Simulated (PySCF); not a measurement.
A series of related molecules.

All values: wB97X-D/def2-SVPD (PySCF) at PBE0-D3(BJ)/def2-SVP geometries, gas phase, one conformer each. Core orbitals are frozen in the response; Δα² is half the sum of the squared differences of the principal polarisabilities. Atoms past krypton carry effective core potentials. The calculation is non-relativistic apart from the core potentials, for arsenic too.

**Question.** Rank by HOMO–LUMO gap, highest first.
A. B(AsH3)Me3 (`CB(C)(C)<-[AsH3]`)
B. B(TeMe2)Me3 (`C[Te](C)->B(C)(C)C`)
C. B(PH3)Me3 (`CB(C)(C)<-P`)
D. B(H2O)Me3 (`CB(C)(C)<-O`)
E. B(CNMe)Me3 (`C[N+]#[C-]->B(C)(C)C`)

**Answer.** C (11.39 eV), A (11.21 eV), D (10.87 eV), E (10.66 eV), B (8.97 eV).

**Question.** Rank by mean static polarisability, lowest first.
A. `CB(C)(C)<-[AsH3]` (B(AsH3)Me3)
B. `CN->B(C)(C)C` (B(NH2Me)Me3)
C. `C[Te](C)->B(C)(C)C` (B(TeMe2)Me3)
D. `CB(C)(C)<-P` (B(PH3)Me3)
E. `CB(C)(C)<-O` (B(H2O)Me3)
F. `CB(C)(C)<-[C-]#[O+]` (B(CO)Me3)

**Answer.** E (9.31 Å³), F (10.40 Å³), B (11.53 Å³), D (12.42 Å³), A (13.33 Å³), C (18.25 Å³).

All values together:

| SMILES | formula | μ (D) | HOMO (eV) | LUMO (eV) | α (Å³) | Δα (Å³) | electrons | α per electron (Å³) | ΔSCF removal energy (eV) |
| --- | --- | --- | --- | --- | --- | --- | --- | --- | --- |
| C[Te](C)->B(C)(C)C | C5H15BTe | 3.28 | -8.15 | 0.82 | 18.25 | 3.56 | 102 | 0.179 | – |
| CN->B(C)(C)C | C4H14BN | 4.70 | -9.23 | 1.58 | 11.53 | 0.83 | 50 | 0.231 | – |
| CB(C)(C)<-[AsH3] | C3H12AsB | 2.83 | -9.60 | 1.61 | 13.33 | 3.00 | 68 | 0.196 | – |
| CB(C)(C)<-P | C3H12BP | 3.52 | -9.69 | 1.69 | 12.42 | 2.03 | 50 | 0.248 | – |
| C[N+]#[C-]->B(C)(C)C | C5H12BN | 6.55 | -9.20 | 1.46 | 13.39 | 5.03 | 54 | 0.248 | 9.28 |
| CB(C)(C)<-O | C3H11BO | 3.30 | -9.68 | 1.19 | 9.31 | 0.58 | 42 | 0.222 | 9.90 |
| CB(C)(C)<-[C-]#[O+] | C4H9BO | 1.16 | -10.20 | 0.36 | 10.40 | 1.68 | 46 | 0.226 | – |

A dash marks a removal energy that wasn't run or isn't settled.

**Question.** How closely does the mean polarisability follow the number of electrons in this set?

**Answer.** The correlation coefficient is 0.95; α per electron runs from 0.179 to 0.248 Å³.

Time and hardware: 7 timed runs behind this (TDDFT wB97X-D/def2-SVPD; inputs of 15 to 22 atoms) took 33 s to 3.5 min of wall time each (median 72 s), on one thread of various Arm Neoverse and Intel Xeon processors. The hosts were shared, so the times are rough.
